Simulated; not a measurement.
The numbers below are computed, except where a source is named.
Species: the lutetium ion Lu+. Configuration: [Xe] 4f14 6s2.

Level of theory: non-relativistic Kohn-Sham, LDA (Slater exchange, Perdew-Wang correlation), spin-unpolarised, spherical densities, point nucleus; relativity is left out, which matters for an element this heavy (a radial shooting solver on a logarithmic mesh with Libxc functionals).

Energy parts (eV):
| part | energy |
|---|---|
| total | -376822.12 |
| kinetic | 376678.60 |
| electron-nucleus | -896968.80 |
| Hartree | 151050.16 |
| exchange-correlation | -7582.08 |

Orbitals (lengths in bohr, moments of r in powers of bohr; r(90%) holds 90 % of the orbital's charge):
| orbital | occ. | eigenvalue (eV) | r(90%) | <r^2> | <1/r> |
|---|---|---|---|---|---|
| 1s | 2 | -58429.14 | 0.0380 | 0.0006095 | 70.41 |
| 2s | 2 | -9516.869 | 0.139 | 0.009580 | 16.48 |
| 2p | 6 | -9107.077 | 0.124 | 0.007091 | 16.51 |
| 3s | 2 | -2144.476 | 0.337 | 0.06062 | 6.300 |
| 3p | 6 | -1956.077 | 0.329 | 0.05622 | 6.251 |
| 3d | 10 | -1603.818 | 0.300 | 0.04400 | 6.169 |
| 4s | 2 | -419.8692 | 0.744 | 0.3026 | 2.700 |
| 4p | 6 | -342.7972 | 0.767 | 0.3160 | 2.606 |
| 4d | 10 | -203.0062 | 0.827 | 0.3514 | 2.400 |
| 5s | 2 | -60.2979 | 1.84 | 1.829 | 1.027 |
| 5p | 6 | -39.4476 | 2.11 | 2.333 | 0.9066 |
| 4f | 14 | -24.8926 | 1.18 | 0.6200 | 1.883 |
| 6s | 2 | -10.5262 | 5.00 | 13.44 | 0.3624 |

The highest occupied level is 6s at -10.526 eV. For comparison, the ionisation energy in NIST's Atomic Spectra Database is 14.13 eV (semi-empirical). In exact Kohn-Sham theory the highest level is minus the ionisation energy, but local and semilocal functionals leave it too shallow, through self-interaction and a potential that decays too fast; potentials with the right tail come closer.

Timing: the calculation behind this needed 0.17 s of wall time on one thread (processor not recorded).
